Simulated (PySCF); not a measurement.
This script is equivalent to a calculation on Rn (radon, neutral).

```python
from pyscf import gto, scf, dft, mp, cc
import basis_set_exchange as bse
txt = bse.get_basis("cc-pVTZ-PP", elements=["Rn"], fmt="nwchem", header=False)
cut = txt.index("\nECP")
mol = gto.M(atom="Rn 0 0 0", charge=0, spin=0, symmetry="D2h",
            basis=gto.basis.parse(txt[:cut]),
            ecp={"Rn": gto.basis.parse_ecp(txt[cut:])})
mf = scf.UHF(mol)
mf.irrep_nelec = {'Ag': (4, 4), 'B1g': (1, 1), 'B2g': (1, 1), 'B3g': (1, 1), 'B1u': (2, 2), 'B2u': (2, 2), 'B3u': (2, 2)}
mf.kernel()
```

Question: What total energy does it give?

Answer: -287.54278 hartree (calculated).

Question: Which occupied shell lies highest, and where?

Answer: 6p, at -11.630 eV.

Energies and moments cover only the electrons outside the core potential. Spin-orbit coupling, which splits the p, d and f shells strongly at this Z, is absent.

The run behind this took 0.1 s (wall time) on one thread of Arm Neoverse V2. The host was shared with other jobs. Work shared with other runs, such as the integrals, isn't counted.
